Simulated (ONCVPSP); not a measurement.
## hafnium ONCV: all-electron and pseudo phase curves

```
Element                 : Hf
Generator               : ONCVPSP 4.0.1
Type                    : optimised norm-conserving Vanderbilt (ONCV)
Functional              : PBE
Relativity              : scalar-relativistic
Frozen core             : [Kr] 4d10 4f14
Valence charge          : 12
Reference configuration : 5s2 5p6 5d2 6s2
Partial waves           : 5s+6s: rc 2.00 bohr, ncon 4, nbas 7, qcut 5.1 1/bohr, 2 projectors; 5p: rc 2.05 bohr, ncon 4, nbas 8, qcut 6 1/bohr, 2 projectors, debl 1 Ha; 5d: rc 3.05 bohr, ncon 4, nbas 9, qcut 6.1 1/bohr, 2 projectors, debl 3.7 Ha
Local potential         : polynomial inside 1.55 bohr (lpopt 1, dvloc0 1 Ha)
Core correction         : Teter function fitted to the true core (icmod 2), fcfact 0.6
```

In the p channel the program set the typed energies aside and used -1.307, 0.250 Ha.

The phase is arctan(r·R′/R) of the radial function R(r), unwrapped; energies in Ha, scanned from -4 to 5 Ha. A pole is an energy at which the radial function vanishes at the test radius. The pseudo phase is shifted by a multiple of π to meet the all-electron one at the reference energy, and phase errors are pseudo minus all-electron; the curves can meet again beyond the range given. Levels narrower than the energy grid can be missing from the lists of poles.

```
channel  radius (bohr)  reference energy (Ha)  poles, all-electron  poles, pseudo  unbroken range about the reference energy with phases within 0.05 rad  phase error 1 Ha above the reference energy (rad)
      s           2.03                  -0.19          -2.29, 3.89    -2.29, 4.01                                                        the whole range                                             +0.004
      p           2.08                  -1.31          -0.96, 4.83    -0.96, 2.84                                                              below 1.1                                             -0.001
      d           3.09                  -0.10           0.12, 2.32     0.12, 2.33                                                              below 0.8                                             +0.069
```

Phases in the s channel:

```
E (Ha)  all-electron  pseudo
 -3.98         1.287   1.287
 -3.50         1.221   1.221
 -3.02         1.015   1.016
 -2.54        -1.165  -1.165
 -2.06        -1.685  -1.685
 -1.58        -1.812  -1.812
 -1.10        -1.922  -1.921
 -0.62        -2.080  -2.080
 -0.14        -2.404  -2.404
  0.34        -3.163  -3.161
  0.82        -3.968  -3.964
  1.30        -4.316  -4.311
  1.78        -4.473  -4.469
  2.26        -4.562  -4.557
  2.74        -4.621  -4.615
  3.22        -4.664  -4.658
  3.70        -4.700  -4.692
  4.18        -4.731  -4.723
  4.66        -4.763  -4.752
```

Timing: the ONCVPSP run behind this took 5.1 s of wall time on one thread (processor not recorded).
